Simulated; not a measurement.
C5H5Ga (SMILES [Ga+].c1cc[cH-]c1), singlet, at a GFN2-xTB geometry (such geometries of metal compounds can be far from the true shape); B3LYP/STO-3G.

This input is right and runs as meant.

Here is a job for the program.
Input:
```yaml
crystal:
  periodic: [false, false, false]
  atoms:
    - {symbol: Ga, position_ang: [0.82046811, 0.07834816, -0.84393474]}
    - {symbol: C, position_ang: [-0.22664510, -1.09131291, 1.11797043]}
    - {symbol: C, position_ang: [-1.23694331, -0.96981387, 0.14704436]}
    - {symbol: C, position_ang: [-1.52780411, 0.39740014, -0.00880099]}
    - {symbol: C, position_ang: [-0.69726776, 1.12088583, 0.86580735]}
    - {symbol: C, position_ang: [0.10689274, 0.20081057, 1.56219039]}
    - {symbol: H, position_ang: [0.14049946, -2.01641121, 1.53457804]}
    - {symbol: H, position_ang: [-1.77666302, -1.78585216, -0.30787105]}
    - {symbol: H, position_ang: [-2.32860640, 0.80860100, -0.60360638]}
    - {symbol: H, position_ang: [-0.75256370, 2.18150219, 1.05606823]}
    - {symbol: H, position_ang: [0.77342765, 0.43554862, 2.37753887]}
basis:
  gaussian:
    orbitals: STO-3G
hamiltonian:
  xc: b3lyp
```

It converges to -2093.29183 Eh.

Edit:
```diff
   xc: b3lyp
+kpoints:
+  mp_grid: {grid: [1, 1, 1]}
```

**Question.** Predict the outcome of the edited job.

**Answer.** A plane-wave key was typed in a Gaussian-basis run. The program stops before any SCF cycle: `Error: invalid value for 'basis.gaussian': such a run doesn't read kpoints; remove what it names`.

Edit:
```diff
-    - {symbol: H, position_ang: [0.14049946, -2.01641121, 1.53457804]}
+    - {symbol: H, position_ang: [-0.11650173, -1.36884240, 1.24295271]}
```

**Question.** What happens when this is run?

**Answer.** Two atoms were placed far too close. The run ends without an error, but with the wrong result: -2090.21169 Eh against -2093.29183 Eh for the correct input (3.08 Eh).

Edit:
```diff
 crystal:
-  periodic: [false, false, false]
+  periodic: [true, true, true]
   atoms:
```

**Question.** What happens when this is run?

**Answer.** periodic was left true beside a Gaussian basis. The program stops before any SCF cycle: `Error: YAML parse error: error: line 2 column 3: crystal: missing field 'lattice' (a structure is typed as 'lattice' and 'atoms', a molecule's as 'atoms' in Å alone, or read from a run's directory, 'checkpoint')`.

Edit:
Input:
```diff
   gaussian:
-    orbitals: STO-3G
+    orbitals_basis: STO-3G
 hamiltonian:
```

**Question.** What does the program do after this edit?

**Answer.** A key is misspelt. The program stops before any SCF cycle: `Error: YAML parse error: error: line 17 column 5: unknown field 'orbitals_basis', expected one of orbitals, fitting, final_grid, nuclear_model, ghost_atoms, point_charges, symmetry_tolerance_ang, pivot_positions_ang, initial_orbitals, maximum_overlap, occupati`.
